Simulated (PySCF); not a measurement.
Lowest singlet excitation (eV) of eight compounds of closed-shell metals: TDDFT-PBE beside TDDFT-B3LYP, computed with PySCF for isolated molecules in the bases named; differences from unrounded values. The eight are the first of their class met in an unordered collection, after screening for sound electronic states; none was chosen by its value. Each molecule has one DFT geometry for both levels.

```json
[
 {"molecule": "Ga(F)2(Cl)(OH2) (ClF2GaH2O), SMILES O.[Ga]([F])([F])[Cl] (of its parts, which are bonded in the computed structure), neutral, multiplicity 1", "basis": "def2-SVPD", "TDDFT-B3LYP": "6.36", "TDDFT-PBE": "5.72", "difference": "-0.64"},
 {"molecule": "GaFBr2, SMILES [F][Ga]([Br])[Br]", "basis": "def2-SVPD", "TDDFT-B3LYP": "5.10", "TDDFT-PBE": "4.69", "difference": "-0.41"},
 {"molecule": "H4O2SiZn, SMILES [OH][Zn][O][SiH3]", "basis": "def2-SVPD", "TDDFT-B3LYP": "5.31", "TDDFT-PBE": "4.70", "difference": "-0.61"},
 {"molecule": "Al(H)(Cl)(NMe2) (C2H7AlClN), SMILES C[N](C)[AlH][Cl]", "basis": "def2-SVPD", "TDDFT-B3LYP": "5.06", "TDDFT-PBE": "4.62", "difference": "-0.44"},
 {"molecule": "CH7AlO2Si, SMILES [Al]([SiH2]C)([OH])[OH]", "basis": "def2-SVPD", "TDDFT-B3LYP": "6.10", "TDDFT-PBE": "5.68", "difference": "-0.42"},
 {"molecule": "Ga(H)2(F)(AsH3) (AsFGaH5), SMILES [AsH3].[F][GaH2] (of its parts, which are bonded in the computed structure), neutral, multiplicity 1", "basis": "def2-SVPD", "TDDFT-B3LYP": "6.26", "TDDFT-PBE": "5.62", "difference": "-0.64"},
 {"molecule": "C3H8Mg, SMILES C[CH2][Mg][CH3]", "basis": "def2-SVPD", "TDDFT-B3LYP": "4.64", "TDDFT-PBE": "4.30", "difference": "-0.34"},
 {"molecule": "Ga(Me)2(Cl) (C2H6ClGa), SMILES [CH3][Ga]([CH3])[Cl]", "basis": "def2-SVPD", "TDDFT-B3LYP": "5.24", "TDDFT-PBE": "4.91", "difference": "-0.33"}
]
```

TDDFT-PBE lies below TDDFT-B3LYP in 8 and above it in 0 of the eight; the mean signed difference is -0.48 and the largest -0.64 eV.
